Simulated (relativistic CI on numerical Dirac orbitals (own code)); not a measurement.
Calculated at this level of theory: Dirac-Coulomb-Breit CI, separate exchange-only KLI orbitals for each configuration, a model potential for QED, unscaled Slater integrals (own radial code, finite nucleus).

The strongest absorption lines from the ground level of an ion, among the configurations computed and to levels below about 37800 eV (vacuum wavelength in Å, gf): 0.4034 (0.75), 0.4035 (1.2), 0.4036 (1.6), 0.4320 (0.77), 0.5707 (4), 0.5712 (1.3), 1.1875 (0.74), 1.2057 (0.73).

(1) Which ion is it?
A. Md XCIV
B. Mt CII
C. Ts CX
D. Mt C

## Answers

(1) B. Mt CII has 8 electrons and the ground level 2s2 2p4 3P_2; the strongest line goes to 2s2 2p3 3d 3D°_3. The pattern of lines fixes the number of electrons, and along that sequence the line energies rise steadily with the charge (about as its square where n changes within one kind of shell, about linearly where n is kept but much faster in heavy ions where fine structure, which grows about as Z⁴, sets the gap, and irregularly where shells cross), which fixes Z. Configurations outside the model, such as inner-shell arrays, can give stronger lines. At this charge energies of transitions that change n are usually good to better than 1 %, and those within a shell (Δn = 0) to a few per cent.

LS names give the leading component of a level, which can be under half, so a name can repeat, a term be missing and a line seem to break the LS rules.

The run behind this took 0.68 s on one thread (processor not recorded).
